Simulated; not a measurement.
`S=COC=S` and `O[SiH2]OC=S` differ in one atom or group.

PBE0-D4/def2-TZVP geometries, multiplicity 1. Each molecule was computed in one conformer, which needn't be the lowest.

```json
{"property": "HOMO energy (PBE0/def2-TZVPP) / eV", "`S=COC=S`": "-7.15"}
{"property": "size of the dipole moment (ωB97M-V/def2-TZVPP) / D", "`S=COC=S`": "2.37"}
{"property": "HOMO energy (B3LYP/def2-TZVPP) / eV", "`S=COC=S`": "-6.89"}
{"property": "LUMO energy (PBE0/def2-TZVPP) / eV", "`S=COC=S`": "-2.90"}
{"property": "size of the dipole moment (PBE/def2-TZVPP) / D", "`S=COC=S`": "2.17"}
{"property": "HOMO–LUMO gap (B3LYP/def2-TZVPP) / eV", "`S=COC=S`": "3.81"}
```

What does the change do to each property? (Estimate.)

The program gave:
```
                                          property  `O[SiH2]OC=S`  shift
                HOMO energy (PBE0/def2-TZVPP) / eV          -6.70   0.45
size of the dipole moment (ωB97M-V/def2-TZVPP) / D           3.15   0.78
               HOMO energy (B3LYP/def2-TZVPP) / eV          -6.45   0.44
                LUMO energy (PBE0/def2-TZVPP) / eV          -1.71   1.19
    size of the dipole moment (PBE/def2-TZVPP) / D           3.14   0.97
             HOMO–LUMO gap (B3LYP/def2-TZVPP) / eV           4.52   0.71
```

With PBE0 the HOMO rises by 0.45 eV and the LUMO rises by 1.19 eV, so the gap widens by about 0.74 eV. PBE moves the HOMO by 0.44 eV and ωB97M-V by 0.40 eV. The zero-point energy changes by 39.6 kJ/mol with +6 modes. Dipoles are sizes alone; their direction can turn.

B3LYP here is the variant with VWN-RPA as its local correlation; programs differ in this.

Positive LUMOs are unbound, so they and the gaps depend on the basis.

Wall times of runs on species here (7 to 9 atoms): PBE0-D4/def2-TZVPP single point (2 runs), 2.4 to 3.6 s each; B97M-V/def2-TZVPP single point (2 runs), 6.5 to 8.5 s each; wB97M-V/def2-TZVPP single point (2 runs), 9.5 to 11 s each; PBE0-D4/def2-TZVP relaxation (2 runs), 24 to 29 s each; PBE0-D4/def2-TZVP vibrational analysis (2 runs), 1.7 to 2.4 min each. They ran on 2 to 4 threads of AMD EPYC 7B13 (where recorded). Some hosts were shared, so the times are rough. The program was a development build.
